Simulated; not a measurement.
All-electron atom: the nobelium ion No81+ in [Ar] 3d3.

All-electron calculation, scalar-relativistic Kohn-Sham, SCAN, spin-polarised, spherical densities, finite nucleus; open shells are filled with parallel spins first (spin-orbit coupling, left out, can overturn this in heavy ions); meta-GGA in the generalised Kohn-Sham scheme; Fermi nuclear charge, rms radius 5.9 fm (estimated from 0.836 A^(1/3) + 0.57 fm). Program: a radial shooting solver on a logarithmic mesh with Libxc functionals.

Energy parts (eV):
| part | energy |
|---|---|
| total | -774783.39 |
| kinetic | 1002229.12 |
| electron-nucleus | -1843889.81 |
| Hartree | 75124.84 |
| exchange-correlation | -8247.54 |

Orbitals (lengths in bohr, moments of r in powers of bohr):
| orbital | occ. | eigenvalue (eV) | <r^4> | <r^2> | <r> |
|---|---|---|---|---|---|
| 1s up | 1 | -157201.0 | 1.105e-07 | 0.0001926 | 0.01161 |
| 1s down | 1 | -157200.2 | 1.105e-07 | 0.0001926 | 0.01161 |
| 2s up | 1 | -36238.68 | 0.00001393 | 0.002805 | 0.04844 |
| 2s down | 1 | -36210.36 | 0.00001389 | 0.002801 | 0.04840 |
| 2p up | 3 | -30264.67 | 0.00001415 | 0.002662 | 0.04657 |
| 2p down | 3 | -30238.77 | 0.00001410 | 0.002657 | 0.04652 |
| 3s up | 1 | -13910.19 | 0.0004173 | 0.01675 | 0.1210 |
| 3s down | 1 | -13871.38 | 0.0004195 | 0.01680 | 0.1211 |
| 3p up | 3 | -12223.38 | 0.0005092 | 0.01825 | 0.1255 |
| 3p down | 3 | -12186.93 | 0.0005122 | 0.01830 | 0.1257 |
| 3d up | 3 | -11154.99 | 0.0003638 | 0.01479 | 0.1132 |

The highest occupied level is 3d up at -11155.0 eV. Spin moment in Bohr magnetons: 3. The density falls to 0.001 e/bohr^3 at r = 0.43 bohr. For comparison, the ionisation energy in NIST's Atomic Spectra Database is 11410 eV (theoretical). In exact Kohn-Sham theory the highest level is minus the ionisation energy, but local and semilocal functionals leave it too shallow, through self-interaction and a potential that decays too fast; potentials with the right tail come closer. The spin density at the nucleus is -457 e/bohr^3 (1s -110, 2s -1758, 3s 1411). The electron density at the nucleus is 1.624e+07 e/bohr^3 (large components only). Summed over all electrons, <r^2> = 0.2095 bohr^2, which gives a Langevin (diamagnetic) susceptibility term of -0.166 x 10^-6 cm^3/mol.

Empty levels of this run are not shown, since the potential may be unsettled where no density lies.

Run time: the run behind this needed 0.13 s of wall time on one thread (processor not recorded).
